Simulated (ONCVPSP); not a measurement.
## Building the ONCV potential for Lu (LDA (Perdew-Zunger), scalar-relativistic).

lutetium (Lu), optimised norm-conserving Vanderbilt (ONCV), made with ONCVPSP 4.0.1 (LDA (Perdew-Zunger), scalar-relativistic). Core [Kr] 4d10, reference 4f14 5s2 5p6 5d1 6s1 6p1. Waves: 5s+6s: rc 1.85 bohr, ncon 5, nbas 9, qcut 8.3 1/bohr, 3 projectors, debl 3.8 Ha; 5p+6p: rc 2.20 bohr, ncon 3, nbas 8, qcut 7 1/bohr, 2 projectors; 5d: rc 0.60 bohr, ncon 4, nbas 8, qcut 18.1 1/bohr, 1 projector; 4f: rc 1.05 bohr, ncon 5, nbas 10, qcut 16.9 1/bohr, 1 projector. Local part: polynomial inside 0.45 bohr (lpopt 2, dvloc0 1 Ha). Core correction: none.

**Question.** Does this generation succeed?

**Answer.** No. ONCVPSP 4.0.1 stopped with "oncvpsp: lschvkbb ERROR 3 2 100": the bound-state solver with the separable projectors failed. The 5d radius of 0.60 bohr lies inside the outermost node of the all-electron wave at 0.68 bohr.

Timing: the ONCVPSP run behind this lasted 2.1 s of wall time on one thread (processor not recorded).
